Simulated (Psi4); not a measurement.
The Psi4 input:
```
memory 2 GB

molecule {
0 2
  S     0.00000000    0.00000000   -1.07348416
  F     0.00000000    0.00000000    1.04095434
}

set basis def2-tzvp
set reference uks

energy('pbe')
print_variables()
```

### Question
Give the dipole moment at the level Psi4 1.11 with PBE/def2-TZVP.

### Answer
2.44 D

### Question
Predict the number of basis functions from PBE/def2-TZVP.

### Answer
68

### Question
What total energy does PBE/def2-TZVP give?

### Answer
-497.7010 Eh

### Question
Predict the <S^2> from PBE/def2-TZVP.

### Answer
0.756

### Question
Predict the nuclear repulsion energy from PBE/def2-TZVP.

### Answer
36.0387 Eh

These values belong to the state on which the SCF converged, which isn't shown to be the lowest.
